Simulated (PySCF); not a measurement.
A side-by-side comparison of computed properties.

First species: C7H13ClSi.
SMILES: `C[SiH](C)CCC#CCCl`

Second species: 3-chlorobenzonitrile, C7H4ClN.
Structure used (GFN2-xTB), in Å, numbered top down from 1:
```
atom  x, y, z in Å
N1    -3.224   -1.644   -0.396
C2    -2.215   -1.117   -0.271
C3    -0.970   -0.460   -0.119
C4    -0.914    0.934   -0.121
C5     0.307    1.564    0.026
C6     1.468    0.824    0.175
C7     1.402   -0.563    0.177
Cl8    2.850   -1.487    0.364
C9     0.191   -1.217    0.032
H10   -1.822    1.506   -0.237
H11    0.358    2.642    0.027
H12    2.422    1.314    0.291
H13    0.143   -2.295    0.035
```

Levels: PBE0/pcSseg-1 for dipole moment, HOMO energy, LUMO energy and HOMO–LUMO gap; GFN2-xTB for rotational constant A and rotational constant C. Geometries: GFN2-xTB. Each structure is a single optimised conformer of the isolated species, non-relativistic unless stated; the electronic structure was computed with PySCF and density fitting.

The conformers computed, where there is a choice (atom-mapped SMILES and torsion angles):
- `[CH3:1][SiH:2]([CH3:3])[CH2:4][CH2:5][C:6]#[C:7][CH2:8][Cl:9]`: C1–Si2–C4–C5 179°, Si2–C4–C5–C6 -177°

```tsv
property	column X	column Y
dipole moment	2.76 D	3.92 D
HOMO energy	-7.50 eV	-7.86 eV
LUMO energy	-0.11 eV	-1.91 eV
HOMO–LUMO gap	7.39 eV	5.95 eV
rotational constant A	3.130 GHz	2.809 GHz
rotational constant C	0.280 GHz	0.680 GHz
```

(1) Which column belongs to which species?

(2) How does each property change from the first species to the second?

Answers

(1) Column X is the first species and column Y the second. The first has 22 atoms and 86 electrons, the second 13 and 70.

(2) dipole moment +1.16 D; HOMO energy -0.36 eV; LUMO energy -1.80 eV; HOMO–LUMO gap -1.44 eV; rotational constant A -0.321 GHz; rotational constant C +0.400 GHz.

On the first: A dipole of 2.76 D is allowed in C1, and pure rotational transitions are dipole-allowed. In atomic units the dipole is 1.08 e·bohr (1 au = 2.5417 D).

On the second: The dipole equals about 13.1 × 10⁻³⁰ C·m (1 D = 3.33564 × 10⁻³⁰ C·m).

Time and hardware: of two timed runs behind this (PBE0/pcSseg-1 NMR shielding; inputs of 13 to 22 atoms), the shorter took 27 s of wall time and the longer 1.8 min, on one thread of Arm Neoverse N1 (where recorded). Some hosts were shared with other jobs.
